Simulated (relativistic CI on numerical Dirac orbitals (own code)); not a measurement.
# One change at a time: Po VII

Base calculation: Dirac-Coulomb-Breit CI, separate exchange-only KLI orbitals for each configuration, a model potential for QED, unscaled Slater integrals.

CI space (outside the closed core [Kr] 4d10 4f14 5s2): 5p⁶5d¹⁰, 5p⁶5d⁹6s, 5p⁶5d⁹5f, 5p⁶5d⁹6p, 5p⁶5d⁹5g, 5p⁶5d⁹6d, 5p⁶5d⁹7s, 5p⁶5d⁹7p, 5p⁶5d⁹6f, 5p⁶5d⁹7d, 5p⁵5d¹⁰5f. Double excitations out of closed p, d and f shells are left out; levels of such configurations are missing from the list, as are those of other unlisted configurations, and high levels can miss mixing partners.

The lowest level and the first level of each name with at least 55 % of one term (blank where a level has no safe partner in the second run):

```csv
Level,Base (cm⁻¹),Shift (cm⁻¹)
5p⁶5d¹⁰ ¹S0,0,0
5p⁶5d⁹6s ³D3,194646,+94065
5p⁶5d⁹6s ³D2,200099,+88612
5p⁶5d⁹6s ³D1,223219,+65492
5p⁶5d⁹6s ¹D2,228098,+67476
5p⁶5d⁹6p ³P°2,298911,+70212
5p⁶5d⁹6p ³F°2,327987,+46518
5p⁶5d⁹6p ³F°4,338207,+36297
5p⁶5d⁹6p ¹D°2,343250,+41152
5p⁶5d⁹6p ¹P°1,345235,+38850
5p⁶5d⁹6p ³D°3,346938,
5p⁶5d⁹6p ³P°0,361462,+7661
5p⁶5d⁹6p ³D°1,370680,+13721
5p⁶5d⁹6p ³D°2,374489,+9912
```

At this charge configurations can still be misplaced by up to about 7 % of their energy. Levels and lines within the n = 5 or 6 shells can be off by up to 10 % or somewhat more, and those that change n by about 2 %, since core polarisation is missing. Levels that differ in their count of f electrons can be misplaced by several ten thousand cm⁻¹, since the correlation energy of f electrons is missing or only estimated; rates across such gaps can be off by orders of magnitude.

(1) One thing was changed in a second run, which moved the levels as shown. Which?
A. non-relativistic limit
B. QED terms removed
C. one mean potential for all configurations
D. Breit term removed
E. configuration mixing switched off

Results:

(1) A. Non-relativistic limit. Without relativity the fine structure collapses and s electrons lose their extra binding.

LS names give the leading component of a level, which can be under half, so a name can repeat, a term be missing and a line seem to break the LS rules.

Cost: of two timed runs behind this, the shorter took 0.89 s of wall time and the longer 1.3 s, on one thread of Intel Xeon Platinum 8488C (Sapphire Rapids). The hosts were shared, so the times are rough.
